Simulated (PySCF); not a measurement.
**Trend along the halogens: MBr molecules**

CCSD(T) with triple-zeta basis sets in PySCF, for the lowest determinant that a PBE0 search found; no spin–orbit coupling. De refers to high-spin ground-configuration atoms.

| M | basis | reference, frozen orbitals | state (unpaired electrons) | Re (Å) | ωe (cm⁻¹) | De (eV) |
| --- | --- | --- | --- | --- | --- | --- |
| F | def2-TZVPP | RHF, 10 | singlet (closed shell) | 1.766 | 671 | 2.50 |
| Cl | x2c-TZVPPall | RHF, 14 | singlet (closed shell) | 2.154 | 437 | 2.18 |
| Br | def2-TZVPP | RHF, 18 | singlet (closed shell) | 2.300 | 320 | 2.05 |
| I | x2c-TZVPPall | RHF, 27 | singlet (closed shell) | 2.485 | 266 | 1.96 |
| At | x2c-TZVPPall | RHF, 43 | singlet (closed shell) | 2.575 | 239 | 1.94 |

The shortest bond is that of BrF (1.766 Å), the longest that of AtBr (2.575 Å).

The rows differ in basis set, which adds steps of its own.

Down a group the atoms grow and get heavier, so bonds lengthen and wavenumbers fall; this series shows no clear exception.

Correlated steps freeze the inner cores (10 to 43 orbitals); shallow outer-core shells are correlated. These are scalar-relativistic numbers at best; spin–orbit coupling would shift them, the dissociation energy most. Where the molecule has an RHF reference, its open-shell atoms are computed with UHF.
